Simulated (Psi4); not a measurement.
hexachlorodisiloxane (Cl6OSi2), singlet, at a GFN2-xTB geometry. Base run: R2SCAN/cc-pVDZ in Psi4.

Here is a job for Psi4.
```
memory 2 GB

molecule {
0 1
Cl    2.25161787    0.11558785   -1.77772796
Si    1.56528168    0.36778438    0.07993072
Cl    2.56435863   -0.72295361    1.41720803
Cl    1.47891432    2.29790753    0.58709745
O     0.04941703   -0.20957542    0.10145374
Si   -1.55065934   -0.42979707   -0.04991088
Cl   -2.08761438    0.28356227   -1.83676581
Cl   -2.41439682    0.57475041    1.44354087
Cl   -1.82817662   -2.39916145    0.09418226
}

set {
  basis cc-pvdz
}

energy('r2scan')
print_variables()
```

Each row names what was changed in the base input (with any setting that the change needs).

```csv
change,ΔE vs base (µEh),SCF cycles,grid points,basis functions,outcome
base,0.0,8,185555,158,converged
dft_radial_scheme = becke,-111,8,163242,158,converged
scf_type = out_of_core,-,-,-,158,cut at the time limit
dft_radial_points = 99,…,8,245161,158,converged
level_shift = 0.3,0.0,8,185555,158,converged
dft_nuclear_scheme = stratmann,-7.3,8,169912,158,converged
guess = core,0.0,13,185555,158,converged
scf_type = dfdirj+link,0.0,8,185555,158,converged
cholesky_tolerance = 1e-6 (with scf_type cd),-,-,-,158,too little memory
scf_type = cd,-,-,-,158,too little memory
basis_guess = sto-3g,0.0,8,185554,158,converged
e_convergence = 1e-8,0.0,9,185555,158,converged
dft_spherical_points = 590,-9.9,8,362238,158,converged
```

Question: What belongs in the gaps?

Answer: 
- dft_radial_points = 99, ΔE vs base (µEh): 1175

- cholesky_tolerance = 1e-6 (with scf_type cd): ended with `Fatal Error: Disk algorithm for CD JK not implemented.`
- scf_type = cd: ended with `Fatal Error: Disk algorithm for CD JK not implemented.`

This error comes from the memory given to the job (2 GB): Psi4 keeps Cholesky vectors in memory alone and has no disk algorithm to fall back on. scf_type cd is a valid setting that works when there is enough memory.
